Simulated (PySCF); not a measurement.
These compounds are isomers of formula C$_{9}$H$_{8}$FP.

A. SMILES CC1=C(F)C2=CC=CC=C2P1
B. `C=C/C=P\c1cccc(F)c1`
C. `C=C/P=C(\F)C1=CC=CC=C1`
D. `Cp1c(F)cc2ccccc21`
E. SMILES Cc1c(F)[pH]c2ccccc12
F. SMILES CC#CPc1cccc(F)c1

Spectrum 1. $^{1}$H NMR (500 MHz, computed): δ 9.10 (m, 1H), 7.73 (m, 1H), 7.50 (m, 1H), 7.37 (m, 1H), 7.35 (m, 1H), 6.97 (m, 1H), 5.51 (m, 1H), 5.40 (m, 1H). $^{13}$C{$^{1}$H} NMR (computed): δ 195.1 (CH), 172.3 (C), 152.2 (C), 143.2 (CH), 135.7 (CH), 132.8 (CH), 126.8 (CH2), 126.1 (CH), 121.4 (CH).

Spectrum 2. $^{1}$H NMR (500 MHz, computed): δ 7.73 (m, 1H), 7.67 (m, 1H), 7.62 (m, 1H), 7.45 (m, 1H), 6.80 (m, 1H), 1.52 (m, 3H). $^{13}$C{$^{1}$H} NMR (computed): δ 193.9 (C), 147.6 (C), 147.4 (C), 134.6 (CH), 134.0 (CH), 130.2 (CH), 128.9 (CH), 122.2 (CH), 16.6 (CH3).

Spectrum 3. $^{1}$H NMR (500 MHz, computed): δ 7.76 (m, 1H), 7.62 (m, 1H), 7.28 (m, 1H), 7.16 (m, 1H), 5.43 (m, 1H), 2.20 (s, 3H). $^{13}$C{$^{1}$H} NMR (computed): δ 171.9 (C), 146.5 (C), 135.5 (CH), 132.5 (CH), 121.9 (CH), 119.6 (CH), 111.1 (C), 79.3 (C), 6.2 (CH3).

Spectrum 4. $^{1}$H NMR (500 MHz, computed): δ 7.87 (m, 1H), 7.70 (m, 1H), 7.66 (m, 1H), 7.53 (m, 1H), 5.28 (m, 1H), 2.35 (s, 3H). $^{13}$C{$^{1}$H} NMR (computed): δ 178.6 (C), 151.2 (C), 138.6 (C), 135.7 (CH), 133.7 (CH), 133.3 (C), 130.5 (CH), 126.0 (CH), 11.6 (CH3).

Spectrum 5. $^{1}$H NMR (500 MHz, computed): δ 8.31 (m, 2H), 8.23 (m, 1H), 7.62 (m, 2H), 7.60 (m, 1H), 6.41 (m, 1H), 6.35 (m, 1H). $^{13}$C{$^{1}$H} NMR (computed): δ 219.0 (C), 145.9 (CH), 140.4 (C), 138.0 (CH2), 136.9 (CH), 133.9 (CH), 127.7 (CH).

Spectrum 6. $^{1}$H NMR (500 MHz, computed): δ 7.93 (m, 1H), 7.88 (m, 1H), 7.72 (m, 1H), 7.54 (m, 1H), 5.01 (m, 1H), 2.42 (m, 3H). $^{13}$C{$^{1}$H} NMR (computed): δ 166.5 (C), 145.2 (C), 142.5 (C), 136.1 (CH), 133.2 (CH), 131.2 (CH), 125.4 (CH), 124.7 (C), 14.3 (CH3).

One averaged value for each set of equivalent atoms, non-relativistic Hamiltonian, single conformer, in vacuum. GIAO PBE0/pcSseg-1 shieldings; geometry: GFN2-xTB; PySCF.

δ = σ(ref) − σ, references computed at the same level: TMS for $^{1}$H (σref 31.72) and $^{13}$C (σref 186.93). Splittings of carbon signals by F and P are missing where no couplings were computed. Where no couplings were computed, multiplicities follow the n + 1 count of equivalent neighbours, and m marks all less simple cases (inequivalent or close neighbours, rings, F or P nearby). Shifts are as computed. Against solution values, carbons near 30 ppm lie about +3 ppm off and those near 130 ppm about +5 ppm. Of 1211 compounds with measured shifts, 218 miss one by over three times the rms of a fit or turn the order of signals round; such compounds aren't used in these exercises.

Match each spectrum to its structure.

## Answers

1–B, 2–D, 3–F, 4–E, 5–C, 6–A.

- Spectrum 1 (B): 9 $^{13}$C signals; δC 172.3 is an aromatic carbon bearing fluorine; δC 143.2 is an alkene CH.
- Spectrum 2 (D): 9 $^{13}$C signals; δC 134.6 is an aromatic CH; δC 134.0 is an aromatic CH.
- Spectrum 3 (F): 9 $^{13}$C signals; δC 171.9 is an aromatic carbon bearing fluorine; δC 135.5 is an aromatic CH.
- Spectrum 4 (E): 9 $^{13}$C signals; δC 135.7 is an aromatic CH; δC 133.7 is an aromatic CH.
- Spectrum 5 (C): 7 $^{13}$C signals; δC 145.9 is an alkene CH; δC 138.0 is a terminal =CH2 carbon.
- Spectrum 6 (A): 9 $^{13}$C signals; δC 136.1 is an aromatic CH; δC 133.2 is an aromatic CH.

Timing: 6 timed runs behind this (PBE0/pcSseg-1 NMR shielding; inputs of 19 atoms) needed 52 s to 2.4 min of wall time each (median 76 s), on one thread of Arm Neoverse N1 or Arm Neoverse V1 (where recorded). Some hosts were shared, so the times are rough.
